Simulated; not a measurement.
Born–Oppenheimer molecular dynamics of CH2ClIO (6 atoms, charge 0, multiplicity 1). It starts from a relaxed structure.

These are results of RKS PBE0/def2-SVP, not measurements.

```
ensemble                      : NVE (Milne-controlled integrator)
time step                     : 0.5 fs
steps asked                   : 300
starting velocities drawn for : 700 K
seed                          : 857447
```

First frame:

```xyz
6
Properties=species:S:1:pos:R:3
O 0.218 1.061 -0.482
C -0.284 -0.012 0.146
Cl 0.515 -0.352 1.706
I -0.218 -1.833 -1.112
H 1.163 0.929 -0.644
H -1.351 0.144 0.340
```

(1) How far do the bonds stretch over the last three quarters of this one trajectory? (Pairs bonded in most of those frames.)

## Answers

(1) 
```tsv
bond	mean (Å)	spread (Å)	shortest	longest
O1–C2	1.348	0.038	1.27	1.41
O1–H5	0.969	0.005	0.96	0.98
C2–Cl3	1.785	0.039	1.72	1.85
C2–I4	2.226	0.055	2.15	2.33
C2–H6	1.098	0.027	1.05	1.14
```

Mean temperature of the second half: 345 K. The conserved energy stayed within 0.011 meV per atom of its start (net change -0.00067 meV per atom), so the integration is sound. The temperature averaged 0.49 of the 700 K drawn at the start: a run that starts near a minimum puts about half its kinetic energy into the potential. A run of 0.15 ps of so small a system gives no equilibrium averages.

Time of the run: 11 min on 1 thread of Arm Neoverse V2, on a shared host, peak memory 0.16 GiB.
